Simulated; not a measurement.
The numbers below are computed, except where a source is named.
Isoelectronic series with 6 electrons, each ion in its NIST ground configuration. Code: a radial shooting solver on a logarithmic mesh with Libxc functionals. Model: scalar-relativistic Kohn-Sham, BLYP, spin-polarised, spherical densities, point nucleus; open shells are filled with parallel spins first (spin-orbit coupling, left out, can overturn this in heavy ions). Total energies (hartree) and orbital eigenvalues (Ry) (* marks an orbital that is empty in some or all of the ions):

[
 {"ion": "Ce52+", "configuration": "[He] 2s2 2p2", "E (hartree)": "-5088.4403", "2p down*": "-739.5363", "2p up": "-744.1437", "2s down": "-780.7496", "2s up": "-784.6044", "1s down": "-3318.742"},
 {"ion": "Eu57+", "configuration": "[He] 2s2 2p2", "E (hartree)": "-6076.1286", "2p down*": "-887.4511", "2p up": "-892.4983", "2s down": "-942.2435", "2s up": "-946.4925", "1s down": "-3971.730"},
 {"ion": "Er62+", "configuration": "[He] 2s2 2p2", "E (hartree)": "-7168.7407", "2p down*": "-1049.967", "2p up": "-1055.459", "2s down": "-1122.527", "2s up": "-1127.185", "1s down": "-4695.322"},
 {"ion": "Ta67+", "configuration": "[He] 2s2 2p2", "E (hartree)": "-8373.2325", "2p down*": "-1227.472", "2p up": "-1233.412", "2s down": "-1323.132", "2s up": "-1328.214", "1s down": "-5494.404"},
 {"ion": "Pt72+", "configuration": "[He] 2s2 2p2", "E (hartree)": "-9698.0172", "2p down*": "-1420.391", "2p up": "-1426.787", "2s down": "-1545.928", "2s up": "-1551.453", "1s down": "-6374.909"},
 {"ion": "Bi77+", "configuration": "[He] 2s2 2p2", "E (hartree)": "-11153.3804", "2p down*": "-1629.194", "2p up": "-1636.051", "2s down": "-1793.223", "2s up": "-1799.211", "1s down": "-7344.124"},
 {"ion": "Ra82+", "configuration": "[He] 2s2 2p2", "E (hartree)": "-12752.0694", "2p down*": "-1854.391", "2p up": "-1861.717", "2s down": "-2067.905", "2s up": "-2074.380", "1s down": "-8411.115"},
 {"ion": "Np87+", "configuration": "[He] 2s2 2p2", "E (hartree)": "-14510.1620", "2p down*": "-2096.539", "2p up": "-2104.343", "2s down": "-2373.654", "2s up": "-2380.643", "1s down": "-9587.366"},
 {"ion": "Cf92+", "configuration": "[He] 2s2 2p2", "E (hartree)": "-16448.3902", "2p down*": "-2356.245", "2p up": "-2364.537", "2s down": "-2715.263", "2s up": "-2722.797", "1s down": "-10887.74"},
 {"ion": "Lr97+", "configuration": "[He] 2s2 2p2", "E (hartree)": "-18594.2536", "2p down*": "-2634.163", "2p up": "-2642.955", "2s down": "-3099.153", "2s up": "-3107.265", "1s down": "-12332.01"},
 {"ion": "Hs102+", "configuration": "[He] 2s2 2p2", "E (hartree)": "-20985.5915", "2p down*": "-2930.997", "2p up": "-2940.305", "2s down": "-3534.245", "2s up": "-3542.975", "1s down": "-13947.46"}
]

Run times: 11 timed runs behind this needed 0.13 to 0.15 s of wall time each (median 0.14 s), on one thread (processor not recorded).
